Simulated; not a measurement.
Input and output for C₂H₆F₂Si (`C[Si](C)(F)F`).

```yaml
crystal:
  periodic: [false, false, false]
  atoms:
    - {symbol: C, position_ang: [-1.554087, 0.232157, 0.248275]}
    - {symbol: Si, position_ang: [0.094332, 0.272954, -0.578624]}
    - {symbol: C, position_ang: [1.475924, -0.525728, 0.346587]}
    - {symbol: F, position_ang: [-0.033453, -0.423448, -2.008845]}
    - {symbol: F, position_ang: [0.483984, 1.793242, -0.867981]}
    - {symbol: H, position_ang: [-1.518237, 0.743491, 1.213208]}
    - {symbol: H, position_ang: [-1.877951, -0.797131, 0.420096]}
    - {symbol: H, position_ang: [-2.305862, 0.726571, -0.371158]}
    - {symbol: H, position_ang: [1.626032, -0.042919, 1.315198]}
    - {symbol: H, position_ang: [2.408089, -0.452575, -0.218238]}
    - {symbol: H, position_ang: [1.266430, -1.583614, 0.522181]}
basis:
  gaussian: {orbitals: def2-TZVPP}
magnetization: {spin_polarized: true, initial_magnetization: 2}
hamiltonian: {xc: {name: BHLYP}}
output: {forces: true}
```

```sh
$ dft run in.yaml --threads 4 --pin off --events-out ev --progress --plain --max-ram 10444MiB
```

It prints (some lines left out):

```
Functional definition: BHLYP
1456 factors; their error is unknown
mean field evaluation 1: about -15473.3929 eV, gradient 3.9e1 eV
mean field evaluation 2: about -15475.2253 eV, gradient 3.6e1 eV
mean field evaluation 4: about -15479.4316 eV, gradient 1.5e0 eV
mean field evaluation 8: about -15479.4726 eV, gradient 1.0e-1 eV
mean field evaluation 16: about -15479.5635 eV, gradient 5.7e-3 eV
mean field -15479.56351153 eV, -568.8634666237 hartree, gradient 1.2e-5 eV, S^2 2.011748; 6 other end points of the search recorded, 0 dependent functions left out
reference -15479.56371458 eV, -568.8634740855 hartree; 26, 24 occupied and 224, 226 virtual orbitals, 1456 factors
Total energy: -15479.56371458 eV, -568.8634740855 hartree
Atom 0 at    -1.554087     0.232157     0.248275 Å, force    -2.988939    -0.448859     2.227706 eV/Å
Atom 1 at     0.094332     0.272954    -0.578624 Å, force     0.455423     1.432584    -2.990382 eV/Å
Atom 2 at     1.475924    -0.525728     0.346587 Å, force     2.284324    -1.767808     2.398772 eV/Å
Atom 3 at    -0.033453    -0.423448    -2.008845 Å, force     0.109658     0.582809     1.112830 eV/Å
Atom 4 at     0.483984     1.793242    -0.867981 Å, force    -0.308273    -1.207621     0.191400 eV/Å
Atom 5 at    -1.518237     0.743491     1.213208 Å, force     0.735465    -0.032286    -0.130162 eV/Å
Atom 6 at    -1.877951    -0.797131     0.420096 Å, force     0.709902    -0.142114    -0.186651 eV/Å
Atom 7 at    -2.305862     0.726571    -0.371158 Å, force     0.164396     0.532222    -1.108391 eV/Å
Atom 8 at     1.626032    -0.042919     1.315198 Å, force    -0.654726     0.315443    -0.175264 eV/Å
Atom 9 at     2.408089    -0.452575    -0.218238 Å, force     0.173166     0.529942    -1.108098 eV/Å
Atom 10 at     1.266430    -1.583614     0.522181 Å, force    -0.680395     0.205687    -0.231761 eV/Å
Dipole moment:    -0.014787    -0.046550     0.097168 e Å
```

It took 19 s on 4 threads of an Arm Neoverse V2 on a shared host, with 1.2 GiB of host memory at the peak.
